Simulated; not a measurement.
The numbers below are computed, except where a source is named.
Ionisation of Hs+, [Rn] 5f14 6d5 7s2, to Hs2+, [Rn] 5f14 6d5 7s1, under several functionals. Scalar-relativistic Kohn-Sham, spin-unpolarised, spherical densities, point nucleus; a radial shooting solver on a logarithmic mesh with Libxc functionals. The NIST Atomic Spectra Database gives 18.2 eV (semi-empirical). Rank these functionals by the error of their Delta-SCF ionisation energy: revPBE; LDA (Slater exchange, Perdew-Zunger correlation); XLYP; BP86; HCTH/407; PBEsol; exchange-only LDA; LDA (Slater exchange, Perdew-Wang correlation); LDA (Slater exchange, VWN5 correlation); RPBE; Wu-Cohen GGA.

Answer. From best to worst: exchange-only LDA 18.905 eV (+0.705); RPBE 19.697 eV (+1.497); revPBE 19.717 eV (+1.517); XLYP 19.755 eV (+1.555); PBEsol 19.870 eV (+1.670); HCTH/407 19.882 eV (+1.682); Wu-Cohen GGA 19.890 eV (+1.690); BP86 19.986 eV (+1.786); LDA (Slater exchange, Perdew-Wang correlation) 20.119 eV (+1.919); LDA (Slater exchange, VWN5 correlation) 20.121 eV (+1.921); LDA (Slater exchange, Perdew-Zunger correlation) 20.126 eV (+1.926). Spin polarisation and multiplet splitting are left out, so open shells lie too high by an amount that depends on their filling. Spin-orbit splitting is averaged out at the scalar-relativistic level.

Beside tabulated values, note that spin-unpolarised runs miss the spin-polarisation part of the exchange energy of open shells, and scalar-relativistic runs lack spin-orbit coupling.

Cost: 22 timed runs behind this took 0.26 to 0.3 s of wall time each (median 0.28 s), on one thread of Arm Neoverse N1. The hosts were shared, so the times are rough.
